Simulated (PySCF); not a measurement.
Where the electron goes

(2-hydroxypropyl)methylphenylphosphine sulfide, C10H15OPS.
Atom-mapped SMILES: `[CH3:1][C@H:2]([OH:3])[CH2:4][P@:5]([CH3:6])(=[S:7])[c:8]1[cH:9][cH:10][cH:11][cH:12][cH:13]1` (hydrogens: H14, H15, H16 on C1; H17 on C2; H18 on O3; H19, H20 on C4; H21, H22, H23 on C6; H24 on C9; H25 on C10; H26 on C11; H27 on C12; H28 on C13)

Cartesian coordinates in Å at the PBE0-D3(BJ)/def2-SVP level; atoms count from 1:
```xyz
28
C10H15OPS angstrom
C      3.5177    1.1275    0.0545
C      2.2160    0.5835   -0.5105
O      1.2180    1.5788   -0.5538
C      1.6536   -0.5535    0.3239
P      0.1906   -1.3346   -0.4672
C     -0.1290   -2.7945    0.5748
S      0.4779   -1.7692   -2.3547
C     -1.2347   -0.2393   -0.1493
C     -2.0029    0.1977   -1.2290
C     -3.1055    1.0215   -1.0118
C     -3.4427    1.4120    0.2830
C     -2.6760    0.9772    1.3645
C     -1.5746    0.1528    1.1499
H      3.8991    1.9420   -0.5810
H      3.3588    1.5324    1.0658
H      4.2936    0.3481    0.1024
H      2.3928    0.1740   -1.5241
H      1.3493    2.1105   -1.3440
H      2.4023   -1.3527    0.4405
H      1.3751   -0.1910    1.3279
H     -0.2318   -2.5229    1.6359
H     -1.0556   -3.2676    0.2221
H      0.7031   -3.5008    0.4459
H     -1.7148   -0.1215   -2.2351
H     -3.7051    1.3609   -1.8600
H     -4.3071    2.0587    0.4525
H     -2.9365    1.2838    2.3804
H     -0.9798   -0.1766    2.0065
```

Theory: PySCF 2.14.0, density-fitted response routines, TDDFT CAM-B3LYP/def2-SVPD, vertical, gas phase, core orbitals frozen in the response.

Frontier orbitals with the atoms that hold most of them (Löwdin shares over 4%, at most four atoms; ? is withheld):

```
orbital  ε (eV)                              atoms
 HOMO-3   -8.74  C10 24%, C13 23%, C9 15%, C12 15%
 HOMO-2   -8.65   C8 22%, C11 20%, C9 14%, C12 13%
 HOMO-1   -7.60                                  ?
   HOMO   -7.54              S7 74%, P5 12%, C6 4%
   LUMO    0.21                                  ?
 LUMO+1    0.64  C12 21%, C9 20%, C10 14%, C13 14%
 LUMO+2    0.98         O3 9%, S7 8%, C1 8%, C6 7%
```

Question: Which atoms hold the LUMO, and with what shares?

Answer: C8 (bonded to 2 C and P) 19%; C11 (bonded to 2 C and H) 18%; C13 (bonded to 2 C and H) 14%; C10 (bonded to 2 C and H) 12%.

Question: Which atoms hold the HOMO-1, and with what shares?

Answer: S7 (bonded to P) 73%; P5 (bonded to 3 C and S) 13%.

Question: The HOMO–LUMO gap is 7.75 eV. Where does the response calculation put the lowest singlet, and from which orbitals?

Answer: S1 is at 5.21 eV (f = 0.0007), 2.54 eV below the gap, made of HOMO-1→LUMO (91%). Its leading pair isn't HOMO and LUMO; the energies of that pair differ by 7.82 eV. 

Question: Give energy, strength and leading configuration of S1 and S4, and follow the Löwdin shares of the leading atoms from the occupied to the empty orbital.

Answer: 
- S1 (5.21 eV, f 0.0007), HOMO-1→LUMO (91%): S7 73% → at most 12%, P5 13% → at most 12%, C8 at most 4% → 19%, C11 at most 4% → 18%
- S4 (5.87 eV, f 0.0053), HOMO-1→LUMO+1 (89%): S7 73% → at most 15%, P5 13% → at most 15%, C12 at most 4% → 21%, C9 at most 4% → 20%

Löwdin shares depend on the basis, the more so with diffuse functions.

One conformer stands for the species.

The TDDFT CAM-B3LYP/def2-SVPD run behind this (28 atoms in its input) took 4.7 min of wall time on one thread of Intel Xeon 6975P-C, with a peak memory of 2.8 GiB. The host was shared with other jobs.
